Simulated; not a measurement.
Born–Oppenheimer molecular dynamics of CH₇Al₂ClFNSi (14 atoms, charge 0, multiplicity 1). It goes on from the last frame of an earlier run, with new velocities.

Level of theory: RKS B3LYP-D4/STO-3G.

```
ensemble        : NVT, Nosé–Hoover chain
time step       : 0.5 fs
steps asked     : 100
set temperature : 200 K
thermostat      : time constant 50 fs, chain length 3
seed            : 784712
```

Frames 0.5 fs apart, positions in Å, forces in eV/Å.

Velocities at 20.0 fs (Å/ps):

```
C -0.62 -1.19 0.06
Si 6.40 2.26 -2.37
N -3.81 1.85 -1.57
Al -1.16 -0.45 0.90
Al 0.43 1.56 1.14
F -2.12 -2.63 0.94
Cl -0.34 -1.26 -0.58
H -6.79 15.60 6.61
H 8.25 5.96 22.03
H -25.86 -6.05 -23.30
H -16.78 -2.61 26.00
H -9.97 -15.01 1.46
H 11.79 6.26 10.43
H -7.32 -14.33 -7.74
```

```xyz
14
Properties=species:S:1:pos:R:3:forces:R:3 time_fs=20.0 energy_less_start_eV=-0.015 T=212
C 0.517 -1.759 -1.208 0.78 -0.82 -0.03
Si -0.295 -0.250 -0.415 0.48 0.09 0.40
N 0.016 -0.327 1.328 0.71 -0.08 -0.54
Al -0.540 0.695 2.615 0.07 -0.56 0.29
Al 0.251 1.784 -1.417 0.19 -0.12 -0.11
F 0.496 1.946 -3.032 -0.08 0.22 0.67
Cl 0.599 3.478 -0.164 -0.09 -0.46 -0.47
H 1.306 -2.231 -0.579 -0.40 0.50 -0.02
H -0.226 -2.554 -1.358 -0.08 0.12 -0.06
H 1.007 -1.601 -2.181 -0.25 0.28 0.03
H -1.695 -0.478 -0.571 -0.73 0.09 -0.19
H 0.853 -0.932 1.510 -0.25 0.08 0.09
H -1.614 1.629 2.240 -0.39 0.48 -0.05
H -0.042 0.357 3.989 0.05 0.20 -0.02
14
Properties=species:S:1:pos:R:3:forces:R:3 time_fs=20.5 energy_less_start_eV=-0.022 T=216
C 0.517 -1.760 -1.208 0.83 -0.52 -0.21
Si -0.292 -0.249 -0.416 0.12 0.05 0.40
N 0.015 -0.326 1.327 0.83 -0.15 -0.51
Al -0.541 0.694 2.616 0.10 -0.60 0.24
Al 0.251 1.784 -1.416 0.19 -0.13 -0.12
F 0.495 1.945 -3.031 -0.08 0.22 0.66
Cl 0.599 3.478 -0.165 -0.08 -0.44 -0.46
H 1.302 -2.222 -0.576 -0.23 0.43 -0.01
H -0.222 -2.551 -1.347 -0.29 -0.09 -0.09
H 0.994 -1.604 -2.193 -0.25 0.23 0.23
H -1.705 -0.480 -0.559 -0.44 0.14 -0.21
H 0.848 -0.940 1.510 -0.33 0.15 0.08
H -1.608 1.633 2.245 -0.44 0.53 -0.08
H -0.045 0.350 3.985 0.07 0.19 0.06
14
Properties=species:S:1:pos:R:3:forces:R:3 time_fs=21.0 energy_less_start_eV=-0.021 T=216
C 0.517 -1.761 -1.208 0.82 -0.20 -0.39
Si -0.289 -0.247 -0.417 -0.26 0.00 0.40
N 0.013 -0.325 1.326 0.93 -0.20 -0.48
Al -0.542 0.694 2.616 0.11 -0.61 0.18
Al 0.251 1.785 -1.415 0.19 -0.14 -0.13
F 0.494 1.944 -3.030 -0.08 0.23 0.65
Cl 0.599 3.477 -0.165 -0.08 -0.42 -0.45
H 1.298 -2.213 -0.573 -0.04 0.34 0.01
H -0.219 -2.548 -1.336 -0.48 -0.28 -0.11
H 0.980 -1.606 -2.204 -0.24 0.18 0.41
H -1.715 -0.480 -0.546 -0.14 0.20 -0.23
H 0.841 -0.947 1.511 -0.38 0.20 0.09
H -1.604 1.638 2.251 -0.46 0.55 -0.09
H -0.049 0.344 3.981 0.10 0.17 0.13
14
Properties=species:S:1:pos:R:3:forces:R:3 time_fs=21.5 energy_less_start_eV=-0.015 T=212
C 0.517 -1.761 -1.208 0.74 0.08 -0.56
Si -0.285 -0.246 -0.418 -0.62 -0.05 0.41
N 0.011 -0.324 1.325 0.98 -0.23 -0.46
Al -0.542 0.694 2.617 0.08 -0.59 0.11
Al 0.252 1.786 -1.415 0.18 -0.15 -0.14
F 0.493 1.943 -3.030 -0.07 0.23 0.63
Cl 0.599 3.477 -0.165 -0.07 -0.40 -0.43
H 1.293 -2.203 -0.570 0.18 0.24 0.05
H -0.217 -2.546 -1.326 -0.62 -0.44 -0.12
H 0.965 -1.608 -2.214 -0.20 0.14 0.56
H -1.726 -0.481 -0.534 0.16 0.25 -0.25
H 0.834 -0.953 1.513 -0.39 0.22 0.09
H -1.601 1.644 2.255 -0.45 0.54 -0.09
H -0.052 0.337 3.978 0.12 0.15 0.20
14
Properties=species:S:1:pos:R:3:forces:R:3 time_fs=22.0 energy_less_start_eV=-0.004 T=205
C 0.517 -1.762 -1.208 0.57 0.31 -0.70
Si -0.282 -0.245 -0.419 -0.97 -0.09 0.41
N 0.010 -0.324 1.324 0.99 -0.22 -0.44
Al -0.543 0.693 2.617 0.03 -0.55 0.04
Al 0.252 1.787 -1.414 0.18 -0.16 -0.15
F 0.492 1.942 -3.029 -0.07 0.24 0.61
Cl 0.599 3.476 -0.166 -0.07 -0.38 -0.42
H 1.289 -2.192 -0.566 0.38 0.13 0.09
H -0.216 -2.545 -1.316 -0.70 -0.53 -0.11
H 0.950 -1.609 -2.223 -0.15 0.10 0.67
H -1.736 -0.481 -0.523 0.43 0.29 -0.28
H 0.827 -0.959 1.514 -0.36 0.22 0.10
H -1.599 1.652 2.260 -0.40 0.51 -0.08
H -0.055 0.332 3.975 0.14 0.13 0.26
14
Properties=species:S:1:pos:R:3:forces:R:3 time_fs=22.5 energy_less_start_eV=0.008 T=198
C 0.518 -1.763 -1.208 0.34 0.46 -0.78
Si -0.279 -0.244 -0.420 -1.27 -0.13 0.42
N 0.009 -0.323 1.323 0.97 -0.18 -0.42
Al -0.543 0.693 2.618 -0.05 -0.48 -0.04
Al 0.252 1.787 -1.414 0.17 -0.17 -0.15
F 0.491 1.940 -3.028 -0.07 0.24 0.58
Cl 0.598 3.475 -0.166 -0.07 -0.36 -0.40
H 1.286 -2.181 -0.562 0.57 0.03 0.12
H -0.217 -2.545 -1.306 -0.71 -0.56 -0.10
H 0.935 -1.610 -2.230 -0.08 0.07 0.71
H -1.745 -0.480 -0.513 0.67 0.33 -0.31
H 0.818 -0.965 1.516 -0.30 0.19 0.12
H -1.597 1.661 2.264 -0.33 0.44 -0.06
H -0.058 0.326 3.972 0.15 0.12 0.30
14
Properties=species:S:1:pos:R:3:forces:R:3 time_fs=23.0 energy_less_start_eV=0.019 T=191
C 0.518 -1.764 -1.209 0.05 0.51 -0.79
Si -0.276 -0.243 -0.421 -1.53 -0.15 0.43
N 0.008 -0.322 1.322 0.91 -0.12 -0.40
Al -0.544 0.692 2.618 -0.14 -0.40 -0.11
Al 0.253 1.788 -1.413 0.17 -0.19 -0.15
F 0.490 1.939 -3.027 -0.06 0.25 0.56
Cl 0.598 3.474 -0.167 -0.06 -0.33 -0.39
H 1.284 -2.169 -0.559 0.71 -0.05 0.13
H -0.220 -2.546 -1.296 -0.64 -0.51 -0.08
H 0.920 -1.611 -2.236 0.02 0.04 0.70
H -1.753 -0.478 -0.503 0.86 0.36 -0.35
H 0.808 -0.970 1.518 -0.22 0.13 0.14
H -1.597 1.671 2.268 -0.24 0.36 -0.04
H -0.060 0.321 3.971 0.16 0.11 0.34
14
Properties=species:S:1:pos:R:3:forces:R:3 time_fs=23.5 energy_less_start_eV=0.028 T=185
C 0.518 -1.764 -1.209 -0.26 0.46 -0.72
Si -0.273 -0.242 -0.422 -1.73 -0.17 0.44
N 0.007 -0.321 1.321 0.83 -0.03 -0.37
Al -0.544 0.692 2.619 -0.23 -0.30 -0.17
Al 0.253 1.789 -1.413 0.17 -0.20 -0.14
F 0.489 1.938 -3.026 -0.06 0.26 0.53
Cl 0.598 3.473 -0.167 -0.06 -0.31 -0.37
H 1.284 -2.158 -0.554 0.80 -0.12 0.09
H -0.224 -2.549 -1.286 -0.50 -0.41 -0.05
H 0.904 -1.612 -2.239 0.12 0.02 0.64
H -1.758 -0.475 -0.494 1.00 0.38 -0.38
H 0.798 -0.975 1.520 -0.11 0.06 0.16
H -1.597 1.681 2.272 -0.13 0.25 -0.01
H -0.061 0.316 3.970 0.16 0.10 0.35
14
Properties=species:S:1:pos:R:3:forces:R:3 time_fs=24.0 energy_less_start_eV=0.036 T=180
C 0.519 -1.765 -1.210 -0.57 0.34 -0.55
Si -0.271 -0.241 -0.423 -1.88 -0.18 0.46
N 0.006 -0.321 1.319 0.75 0.06 -0.35
Al -0.545 0.691 2.619 -0.33 -0.20 -0.21
Al 0.253 1.789 -1.412 0.16 -0.22 -0.13
F 0.487 1.937 -3.025 -0.05 0.26 0.49
Cl 0.598 3.473 -0.168 -0.05 -0.28 -0.36
H 1.286 -2.147 -0.550 0.82 -0.15 0.02
H -0.229 -2.553 -1.277 -0.31 -0.25 -0.02
H 0.889 -1.613 -2.241 0.23 0.01 0.52
H -1.762 -0.472 -0.486 1.10 0.39 -0.42
H 0.788 -0.979 1.523 0.00 -0.03 0.18
H -1.597 1.693 2.277 -0.01 0.14 0.02
H -0.063 0.312 3.970 0.16 0.09 0.34
14
Properties=species:S:1:pos:R:3:forces:R:3 time_fs=24.5 energy_less_start_eV=0.043 T=175
C 0.519 -1.765 -1.211 -0.84 0.17 -0.29
Si -0.268 -0.240 -0.424 -1.97 -0.18 0.47
N 0.005 -0.320 1.318 0.66 0.16 -0.31
Al -0.546 0.691 2.620 -0.43 -0.10 -0.24
Al 0.254 1.790 -1.412 0.16 -0.23 -0.12
F 0.486 1.936 -3.024 -0.05 0.27 0.46
Cl 0.598 3.472 -0.168 -0.05 -0.25 -0.34
H 1.290 -2.137 -0.545 0.78 -0.17 -0.09
H -0.235 -2.557 -1.268 -0.09 -0.07 0.01
H 0.875 -1.614 -2.243 0.35 0.01 0.36
H -1.762 -0.468 -0.479 1.13 0.39 -0.45
H 0.777 -0.984 1.526 0.10 -0.11 0.20
H -1.598 1.704 2.281 0.10 0.02 0.05
H -0.064 0.307 3.971 0.15 0.10 0.32
14
Properties=species:S:1:pos:R:3:forces:R:3 time_fs=25.0 energy_less_start_eV=0.050 T=171
C 0.519 -1.765 -1.212 -1.05 -0.03 0.03
Si -0.266 -0.239 -0.425 -2.00 -0.17 0.48
N 0.005 -0.319 1.316 0.58 0.24 -0.27
Al -0.546 0.690 2.620 -0.50 0.00 -0.25
Al 0.254 1.791 -1.411 0.16 -0.25 -0.11
F 0.485 1.935 -3.023 -0.04 0.28 0.42
Cl 0.597 3.471 -0.169 -0.04 -0.23 -0.33
H 1.295 -2.127 -0.541 0.68 -0.16 -0.24
H -0.242 -2.561 -1.258 0.13 0.10 0.03
H 0.861 -1.615 -2.243 0.45 0.01 0.17
H -1.760 -0.462 -0.473 1.12 0.38 -0.48
H 0.767 -0.989 1.530 0.19 -0.18 0.21
H -1.598 1.716 2.285 0.21 -0.09 0.08
H -0.065 0.303 3.972 0.13 0.10 0.27
14
Properties=species:S:1:pos:R:3:forces:R:3 time_fs=25.5 energy_less_start_eV=0.056 T=167
C 0.519 -1.766 -1.213 -1.20 -0.22 0.38
Si -0.264 -0.238 -0.426 -1.97 -0.16 0.48
N 0.005 -0.318 1.315 0.53 0.30 -0.21
Al -0.547 0.690 2.621 -0.57 0.08 -0.24
Al 0.254 1.791 -1.411 0.16 -0.27 -0.09
F 0.484 1.934 -3.022 -0.04 0.28 0.37
Cl 0.597 3.470 -0.169 -0.04 -0.20 -0.31
H 1.302 -2.117 -0.537 0.54 -0.14 -0.41
H -0.248 -2.565 -1.249 0.34 0.26 0.04
H 0.848 -1.615 -2.242 0.55 0.01 -0.02
H -1.756 -0.456 -0.469 1.05 0.36 -0.52
H 0.758 -0.994 1.534 0.24 -0.23 0.21
H -1.598 1.728 2.289 0.31 -0.20 0.10
H -0.065 0.299 3.974 0.11 0.11 0.22
```

Of the whole run (50 fs, mean temperature of the second half 175 K): The conserved energy stayed within 0.032 meV per atom of its start (net change 0.0079 meV per atom), so the integration is sound. The mean temperature of the second half is 12 % below the set value. A run of 0.05 ps of so small a system gives no equilibrium averages. Limits of this set-up: minimal basis.

Run time: 6 min on 1 thread of Arm Neoverse V1 (shared host), peak memory 0.13 GiB.
